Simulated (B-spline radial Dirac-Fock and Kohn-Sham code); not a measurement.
Compton profile of Po⁴⁵⁺

System: the Po⁴⁵⁺ ion, configuration 1s2 2s2 2p6 3s2 3p6 3d10 4s2 4p6 4d3.

The computed values come from a radial atomic solver: the impulse approximation on configuration-average Dirac-Fock orbitals. pz is in atomic units of momentum; subshell profiles are per electron, for a selection of subshells; open shells are spread over both j values by their weights.

| pz | J total | J 2p3/2 | J 3p3/2 | J 4p3/2 | J 4d5/2 |
| --- | --- | --- | --- | --- | --- |
| 2.5 | 1.547 | 0.0169 | 0.0413 | 0.0729 | 0.0571 |
| 3 | 1.491 | 0.0169 | 0.0411 | 0.0691 | 0.0567 |
| 4 | 1.356 | 0.0169 | 0.0403 | 0.0577 | 0.0547 |
| 5 | 1.205 | 0.0168 | 0.0388 | 0.0431 | 0.0502 |
| 7 | 0.9276 | 0.0167 | 0.0337 | 0.0182 | 0.0344 |
| 10 | 0.6604 | 0.0163 | 0.0224 | 0.00763 | 0.0116 |
| 15 | 0.4033 | 0.0148 | 0.00713 | 0.00540 | 0.00336 |
| 20 | 0.2419 | 0.0123 | 0.00233 | 0.00149 | 0.00298 |
| 30 | 0.09998 | 0.00687 | 0.00177 | 0.000527 | 0.000882 |
| 40 | 0.04836 | 0.00327 | 0.00110 | 0.000375 | 0.000193 |
| 60 | 0.01578 | 0.000676 | 0.000241 | 8.48e-05 | 1.22e-05 |
| 100 | 0.003476 | 4.46e-05 | 1.47e-05 | 5.08e-06 | < 1e-6 |

Task: What is the peak value J(0), and which subshell contributes most to it?

Result: J(0) = 1.676. The 4p3/2 subshell gives the largest part, 18 %.

Mean momentum ⟨p⟩ by subshell (a.u.): 1s1/2 94.3, 2s1/2 33.7, 2p1/2 44.0, 2p3/2 37.2, 3s1/2 17.2, 3p1/2 20.4, 3p3/2 18.4, 3d3/2 22.0, 3d5/2 21.4, 4s1/2 10.3, 4p1/2 11.6, 4p3/2 10.8, 4d3/2 12.3, 4d5/2 12.1.
